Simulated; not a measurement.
Ga(TeMe2)F3 (C2H6F3GaTe). The state is a triplet with charge 0. Geometry PBE-D4/def2-SVP, that of the neutral singlet; atoms count from 1.

```xyz
13

Ga   -0.1682    1.8782   -0.7080
Te   -0.1589   -0.8031   -1.1709
C    -1.4996   -1.0549    0.5184
C     1.6383   -0.8734    0.0466
H    -1.2076   -0.2773    1.2478
H    -1.3926   -2.0788    0.9180
H    -2.5279   -0.8825    0.1512
H     1.4632   -0.1652    0.8770
H     1.8074   -1.9080    0.3935
H     2.4726   -0.5247   -0.5890
F    -1.7362    2.5169   -1.2304
F     1.2946    2.4575   -1.5294
F     0.0149    1.7153    1.0752
```

In the def2 sets Te takes a core potential; there is no spin–orbit coupling. At PBE0-D4/def2-TZVP a singlet of charge 0 lies 4.57 eV below the triplet at the same geometry.

(1) Estimate the Mulliken populations from the PBE0/def2-TZVP orbitals of the program.

(2) Where does the spin sit?

(3) And the Mayer bond orders between heavy atoms (over 0.3)?

Answers

(1) 
```csv
atom,charge (e),spin (α − β)
Ga1,0.92,0.08
Te2,0.15,1.47
C3,-0.47,0.12
C4,-0.48,0.13
H5,0.19,0.03
H6,0.15,0.02
H7,0.17,0.00
H8,0.19,0.03
H9,0.15,0.02
H10,0.17,0.00
F11,-0.36,0.03
F12,-0.37,0.04
F13,-0.39,0.04
```
Mulliken values depend strongly on the basis.

(2) Summed by element: Ga 0.08, Te 1.47, C 0.24, H 0.10, F 0.11, of 2 unpaired in all. Largest on single atoms: Te2 1.47, C4 0.13, C3 0.12.

(3) Ga1–Te2 0.43 (2.72 Å); Ga1–F11 0.99 (1.77 Å); Ga1–F12 0.97 (1.77 Å); Ga1–F13 0.89 (1.80 Å); Te2–C3 0.75 (2.17 Å); Te2–C4 0.73 (2.17 Å).
